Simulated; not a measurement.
The gradient vanishes at this geometry of Ti(OH)4.

```xyz
9

Ti    -0.0004     0.0004     0.0027
O      1.8114     0.0746     0.3933
H      2.4511    -0.5801     0.6830
O      0.0739     1.8116    -0.3916
H     -0.5820     2.4480    -0.6860
O     -1.8116    -0.0739    -0.3916
H     -2.4480     0.5820    -0.6860
O     -0.0746    -1.8114     0.3933
H      0.5801    -2.4511     0.6830
```
Charge 0, spin multiplicity 1.

Question: Is this stationary point a minimum or a saddle point for B3LYP (VWN5)/def2-TZVP, restricted as run? Give the evidence from the Hessian.

Answer: Saddle of order 2, 203i, 120i cm⁻¹. Harmonic wavenumbers (cm⁻¹): 203i, 120i, 109, 209, 224, 293 (the lowest ones). The lowest imaginary mode moves mainly the four H atoms and, less, the four O atoms. Stepping along it and relaxing lowers the energy by 2.36 eV: the bonds are kept, in a shape that is tetrahedral (that point against this one: O–Ti 1.81 against 1.85/1.86 Å; sorted bond angles differing by up to 70°), and the point group is then S4 (minimum).
